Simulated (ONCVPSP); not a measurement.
## Pseudopotential generation for radium: ONCV, PBE, scalar-relativistic.

- Element: Ra (Z = 88)
- Generator: ONCVPSP 4.0.1
- Type: optimised norm-conserving Vanderbilt (ONCV)
- Functional: PBE
- Relativity: scalar-relativistic
- Frozen core: [Rn]
- Valence charge: 2
- Reference configuration: 7s2
- Partial waves: 7s: rc 2.60 bohr, ncon 3, nbas 7, qcut 3.2 1/bohr, local; p scattering state at 0.31 Ha: rc 2.80 bohr, ncon 3, nbas 7, qcut 3.3 1/bohr, 2 projectors, debl 1.7 Ha; d scattering state at 0.12 Ha: rc 2.60 bohr, ncon 4, nbas 9, qcut 4.2 1/bohr, 1 projector
- Local potential: the s channel
- Core correction: none

All-electron outer shells of the reference configuration (PBE, scalar-relativistic, ld1.x):

```
shell  level (eV)  outermost node (bohr)  outermost maximum (bohr)
   7s       -3.28                   2.00                      4.10
```

(1) Does this generation succeed?

Answers

(1) No. ONCVPSP 4.0.1 stopped with "ERROR pspot: first pseudo wave function has node, program will stop": the optimised pseudo-wave of the first projector has a node, so the radial equation cannot be inverted for a potential. It happened in the s channel.

Run time: the ONCVPSP run behind this lasted 0.35 s of wall time on one thread (processor not recorded).
